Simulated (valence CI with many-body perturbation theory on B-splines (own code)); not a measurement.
Forbidden lines of Fl108+

Level of theory: configuration interaction combined with many-body perturbation theory (CI+MBPT): four valence electrons over a frozen Dirac-Fock core [He], a basis of 11 s, 11 p, 9 d, 7 f, 5 g, 2 h, 1 i functions for each j, with the one-electron correlation potential Σ1 (screened to all orders), the two-electron term Σ2, the three-electron term Σ3, Breit, model QED; selected single and double excitations, second order for the rest (own B-spline code, finite nucleus).

No measured spectrum was set against this ion. As an estimate, large intervals hold to a few tenths of a per cent, small ones and those within an open d or f shell to about a per cent. Among the levels kept, up to 320 cm⁻¹ of a level comes from second order outside the variational space, and about a tenth of that is noise between levels of different J, which matters for small intervals. The start configuration was taken from a lighter ion of the sequence.

Lines 1 to 50 of 53 in falling wavelength, among levels below 46856 eV, chosen from the decays that carry over 1 % of a level's rate. Wavelengths and rates use the calculated energies. Electric multipoles are in the length gauge, E1 and E2 with the static RPA response of the core. S is in atomic units (e²a₀⁴ for E2 and M2, e²a₀⁶ for E3), for M1 in squared Bohr magnetons. Weak lines are less certain than strong ones. Lines between different terms over intervals too small for the method are left out, as are lines whose strength nearly cancels. The highest levels of a list are the least certain.

Levels are named by their leading jj configuration (3d3/2^4 stands for four electrons in 3d with j = 3/2), which in mixed levels can hold well under half, so a name can repeat and another be missing. Letters in brackets count levels of one name in rising energy.

| λ vac (nm) | Upper | Lower | Type | A (s⁻¹) | S (a.u.) |
| --- | --- | --- | --- | --- | --- |
| 0.1004 | (2s 2p1/2^2 4d3/2) J=1 | (2s 2p1/2^2 3s) J=1 | E2 | 1.29e+13 | 3.54e-05 |
| 0.09986 | (2s 2p1/2 2p3/2^2) J=2 [a] | (2s 2p1/2^2 2p3/2) J=2 | M1 | 1.10e+13 | 2.04e+00 |
| 0.09979 | (2s^2 2p1/2 2p3/2) J=1 | (2s^2 2p1/2^2) J=0 | M1 | 9.46e+12 | 1.05e+00 |
| 0.09973 | (2s^2 2p1/2 2p3/2) J=2 | (2s^2 2p1/2^2) J=0 | E2 | 3.79e+11 | 1.67e-06 |
| 0.09904 | (2s 2p1/2^2 4f5/2) J=3 | (2s 2p1/2^2 3p1/2) J=1 | E2 | 2.61e+13 | 1.55e-04 |
| 0.09878 | (2s^2 2p3/2 3p1/2) J=1 | (2s^2 2p1/2 3p1/2) J=0 | M1 | 4.90e+12 | 5.25e-01 |
| 0.09876 | (2s^2 2p1/2 4f5/2) J=3 | (2s^2 2p1/2 3p1/2) J=1 | E2 | 2.60e+13 | 1.52e-04 |
| 0.09861 | (2s^2 2p3/2^2) J=2 | (2s^2 2p1/2 2p3/2) J=2 | M1 | 7.26e+12 | 1.29e+00 |
| 0.09861 | (2s^2 2p3/2^2) J=2 | (2s^2 2p1/2 2p3/2) J=2 | E2 | 6.92e+11 | 2.88e-06 |
| 0.09855 | (2s^2 2p3/2^2) J=2 | (2s^2 2p1/2 2p3/2) J=1 | M1 | 7.21e+12 | 1.28e+00 |
| 0.09778 | (2s^2 2p3/2 3p1/2) J=2 | (2s^2 2p1/2 3p1/2) J=1 | M1 | 7.02e+12 | 1.22e+00 |
| 0.09776 | (2s^2 2p3/2 3p1/2) J=1 | (2s^2 2p1/2 3p1/2) J=1 | M1 | 2.35e+12 | 2.44e-01 |
| 0.09764 | (2s^2 2p3/2^2) J=0 | (2s^2 2p1/2 2p3/2) J=2 | E2 | 1.03e+12 | 8.17e-07 |
| 0.09758 | (2s^2 2p3/2^2) J=0 | (2s^2 2p1/2 2p3/2) J=1 | M1 | 1.48e+13 | 5.09e-01 |
| 0.09576 | (2s 2p1/2^2 2p3/2) J=2 | (2s^2 2p1/2^2) J=0 | M2 | 1.07e+11 | 3.84e-07 |
| 0.06267 | (2s 2p1/2^2 3p1/2) J=0 | (2s 2p1/2^2 2p3/2) J=1 | M1 | 6.31e+12 | 5.76e-02 |
| 0.06224 | (2s^2 2p3/2 3p1/2) J=2 | (2s^2 2p3/2^2) J=0 | E2 | 5.81e+12 | 2.42e-06 |
| 0.06223 | (2s^2 2p3/2 3p1/2) J=1 | (2s^2 2p3/2^2) J=0 | M1 | 2.05e+12 | 5.50e-02 |
| 0.06218 | (2s^2 2p1/2 3p1/2) J=1 | (2s^2 2p1/2 2p3/2) J=2 | E2 | 1.53e+13 | 3.80e-06 |
| 0.06218 | (2s^2 2p1/2 3p1/2) J=1 | (2s^2 2p1/2 2p3/2) J=2 | M1 | 5.38e+12 | 1.44e-01 |
| 0.06216 | (2s^2 2p1/2 3p1/2) J=1 | (2s^2 2p1/2 2p3/2) J=1 | E2 | 1.53e+13 | 3.79e-06 |
| 0.06216 | (2s^2 2p1/2 3p1/2) J=1 | (2s^2 2p1/2 2p3/2) J=1 | M1 | 1.08e+12 | 2.89e-02 |
| 0.06213 | (2s 2p1/2^2 3p1/2) J=0 | (2s 2p1/2^2 2p3/2) J=2 | E2 | 3.05e+13 | 2.52e-06 |
| 0.06185 | (2s^2 2p3/2 3p1/2) J=2 | (2s^2 2p3/2^2) J=2 | E2 | 2.09e+13 | 8.46e-06 |
| 0.06185 | (2s^2 2p3/2 3p1/2) J=2 | (2s^2 2p3/2^2) J=2 | M1 | 3.14e+12 | 1.38e-01 |
| 0.06184 | (2s^2 2p3/2 3p1/2) J=1 | (2s^2 2p3/2^2) J=2 | E2 | 1.49e+13 | 3.62e-06 |
| 0.06184 | (2s^2 2p3/2 3p1/2) J=1 | (2s^2 2p3/2^2) J=2 | M1 | 5.21e+12 | 1.37e-01 |
| 0.06178 | (2s^2 2p1/2 3p1/2) J=0 | (2s^2 2p1/2 2p3/2) J=2 | E2 | 3.03e+13 | 2.44e-06 |
| 0.06175 | (2s^2 2p1/2 3p1/2) J=0 | (2s^2 2p1/2 2p3/2) J=1 | M1 | 6.19e+12 | 5.40e-02 |
| 0.05282 | (2s 2p1/2^2 3p3/2) J=2 | (2s 2p1/2^2 2p3/2) J=1 | E2 | 5.94e+12 | 1.09e-06 |
| 0.05244 | (2s 2p1/2^2 3p3/2) J=2 | (2s 2p1/2^2 2p3/2) J=2 | E2 | 1.43e+13 | 2.53e-06 |
| 0.05240 | (2s^2 2p1/2 3p3/2) J=2 | (2s^2 2p1/2 2p3/2) J=2 | E2 | 1.43e+13 | 2.52e-06 |
| 0.05239 | (2s^2 2p1/2 3p3/2) J=1 | (2s^2 2p1/2 2p3/2) J=2 | E2 | 1.02e+13 | 1.08e-06 |
| 0.05238 | (2s^2 2p1/2 3p3/2) J=2 | (2s^2 2p1/2 2p3/2) J=1 | E2 | 6.18e+12 | 1.09e-06 |
| 0.05237 | (2s^2 2p1/2 3p3/2) J=1 | (2s^2 2p1/2 2p3/2) J=1 | E2 | 1.03e+13 | 1.09e-06 |
| 0.03863 | (2s 2p1/2^2 4p3/2) J=2 | (2s 2p1/2^2 2p3/2) J=2 | E2 | 5.60e+12 | 2.15e-07 |
| 0.03861 | (2s^2 2p1/2 4p3/2) J=1 | (2s^2 2p1/2 2p3/2) J=2 | E2 | 4.05e+12 | 9.30e-08 |
| 0.03860 | (2s^2 2p1/2 4p3/2) J=2 | (2s^2 2p1/2 2p3/2) J=2 | E2 | 5.65e+12 | 2.16e-07 |
| 0.03860 | (2s^2 2p1/2 4p3/2) J=1 | (2s^2 2p1/2 2p3/2) J=1 | E2 | 3.92e+12 | 8.99e-08 |
| 0.03823 | (2s 2p1/2^2 4f7/2) J=3 | (2s 2p1/2^2 2p3/2) J=1 | E2 | 7.56e+13 | 3.86e-06 |
| 0.03803 | (2s 2p1/2^2 4f7/2) J=4 | (2s 2p1/2^2 2p3/2) J=2 | E2 | 9.04e+13 | 5.78e-06 |
| 0.03799 | (2s^2 2p1/2 4f7/2) J=4 | (2s^2 2p1/2 2p3/2) J=2 | E2 | 8.98e+13 | 5.71e-06 |
| 0.03798 | (2s^2 2p1/2 4f7/2) J=3 | (2s^2 2p1/2 2p3/2) J=1 | E2 | 7.77e+13 | 3.84e-06 |
| 0.03435 | (2s^2 2p1/2 3p3/2) J=2 | (2s^2 2p1/2^2) J=0 | E2 | 2.02e+13 | 4.32e-07 |
| 0.03435 | (2s^2 2p1/2 3p3/2) J=1 | (2s^2 2p1/2^2) J=0 | M1 | 6.48e+12 | 2.92e-02 |
| 0.03378 | (2s 2p1/2^2 3d3/2) J=2 | (2s^2 2p1/2^2) J=0 | E2 | 1.87e+14 | 3.68e-06 |
| 0.03310 | (2s 2p1/2^2 3d5/2) J=2 | (2s^2 2p1/2^2) J=0 | E2 | 3.00e+14 | 5.32e-06 |
| 0.02783 | (2s^2 2p1/2 4p3/2) J=1 | (2s^2 2p1/2^2) J=0 | M1 | 3.11e+12 | 7.46e-03 |
| 0.02783 | (2s^2 2p1/2 4p3/2) J=2 | (2s^2 2p1/2^2) J=0 | E2 | 9.64e+12 | 7.18e-08 |
| 0.02760 | (2s^2 2p1/2 4f5/2) J=2 | (2s^2 2p1/2^2) J=0 | E2 | 7.81e+13 | 5.58e-07 |

The run behind this took 3.3 min of wall time on one thread of Intel Xeon Platinum 8375C (Ice Lake). The host was shared with other jobs.
